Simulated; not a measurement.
Isolated molecules relaxed with PBE0-D4/def2-TZVP; ΔE leaves out vibrations. CCSD(T)/CBS is the MP2 limit (def2-TZVPP, def2-QZVPP) plus CCSD(T) − MP2 in def2-TZVPP, frozen cores. Functionals use def2-TZVPP. B3LYP here is the variant with VWN-RPA as its local correlation; programs differ in this. For Ga outer-core shells are correlated without core-valence functions, which leaves a few kJ/mol of doubt a bond. Scalar relativity is left out up to krypton. One conformer a species, not always the lowest.

Consider the ligand exchange at the Si–C bond: `BC(F)C[SiH3]` + `[OH][Ga]([OH])[Cl]` → `[OH][Ga]([Cl])[O][SiH3]` + `BC(C)F`.

`BC(F)C[SiH3]`:

Cartesian coordinates in Å:
```
B -1.274 1.194 1.173
C 0.080 0.482 0.982
F 0.213 -0.732 1.658
C -0.082 0.219 -0.529
Si 0.937 -1.271 -1.092
H -2.227 0.561 1.517
H -1.377 2.335 0.834
H 0.996 1.049 1.157
H -1.129 0.017 -0.807
H 0.235 1.098 -1.095
H 2.333 -1.126 -0.608
H 0.939 -1.280 -2.580
H 0.356 -2.546 -0.610
```

`[OH][Ga]([OH])[Cl]`:

Cartesian coordinates in Å:
```
O 0.807 0.436 1.194
Ga -0.307 -0.119 -0.067
O 0.218 -0.135 -1.752
Cl -2.271 -0.768 0.407
H 0.433 0.410 2.078
H 1.120 0.177 -1.860
```

`[OH][Ga]([Cl])[O][SiH3]`:

Cartesian coordinates in Å:
```
O 1.523 1.037 -2.327
Ga 0.515 1.028 -0.880
Cl -0.206 2.849 -0.085
O 0.116 -0.507 -0.106
Si -0.739 -1.014 1.199
H 1.790 0.153 -2.595
H -0.130 -0.509 2.458
H -2.147 -0.539 1.129
H -0.722 -2.498 1.207
```

`BC(C)F`:

Z-matrix (Å, degrees):
```
C
C 1 1.521
F 1 1.398 2 108.5
B 1 1.555 2 113.8 3 126.9
H 1 1.104 2 108.0 3 -114.8
H 2 1.092 1 110.4 3 173.7
H 2 1.091 1 109.9 3 53.7
H 2 1.092 1 111.1 3 -66.0
H 4 1.193 1 121.7 2 -122.9
H 4 1.196 1 117.8 2 57.8
```

CCSD(T)/CBS gives -1.09 eV.

Problem. Another level gave -1.04 eV. Which?
A. HF/def2-TZVPP
B. PBE-D4/def2-TZVPP
C. r2SCAN/def2-TZVPP
D. B3LYP-D4/def2-TZVPP

Solution. C. r2SCAN -1.04, HF/def2-TZVPP -1.46, B3LYP-D4 -1.13, PBE-D4 -0.90 eV.

Largest T1 diagnostic among the species: 0.013.

From PBE to PBE0 (25 % exact exchange), in def2-TZVPP and without D4, ΔE moves by −0.09 eV. In def2-TZVPP, CCSD(T) changes the Hartree–Fock value by +0.36 eV (the triples alone add +0.05 eV) and MP2 changes it by +0.37 eV.

CCSD(T)/CBS has its own doubt, a few kJ/mol and more with outer-core shells, so smaller differences from it don't rank the levels.

Wall times of runs on species here (6 to 13 atoms): PBE-D4/def2-TZVPP single point (4 runs), 1.5 to 4.8 s each on 2 to 4 threads; PBE0-D4/def2-TZVPP single point (4 runs), 1.9 to 6.5 s each on 2 to 4 threads; B3LYP-D4/def2-TZVPP single point (4 runs), 2.8 to 10 s each on 2 to 4 threads; PBE0-D4/def2-TZVP relaxation (4 runs), 16 to 96 s each on 2 to 4 threads, plus one NVIDIA H100 GPU for one of the runs; CCSD(T)/def2-TZVPP single point (4 runs), 5.5 s to 6.1 min each on 2 to 4 threads, plus one NVIDIA H100 GPU for one of the runs; PBE0-D4/def2-TZVP vibrational analysis (3 runs), 78 s to 5.4 min each on 2 to 4 threads. They ran on AMD EPYC 7R13 or Arm Neoverse V2 (where recorded). Some hosts and some GPUs were shared, and the program was a development build.
